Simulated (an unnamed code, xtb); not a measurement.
Species: GaI$_{2}$, charge 1, multiplicity 1. It need not be the lowest isomer of its formula. SMILES: [I][Ga+][I]

Atoms: Ga1, I2, I3. Bonds: Ga1-I2, Ga1-I3.

Optimised bond lengths (Å) and angles (degrees) at several levels: GFN-FF with xtb; GFN2-xTB with xtb; B3LYP-D3(BJ)/def2-TZVP with the unnamed code.

```json
[
 {"coordinate": "Ga1-I2", "GFN-FF": "2.560", "GFN2-xTB": "2.504", "B3LYP-D3(BJ)/def2-TZVP": "2.387"},
 {"coordinate": "I2-Ga1-I3", "GFN-FF": "180.0", "GFN2-xTB": "180.0", "B3LYP-D3(BJ)/def2-TZVP": "180.0"}
]
```
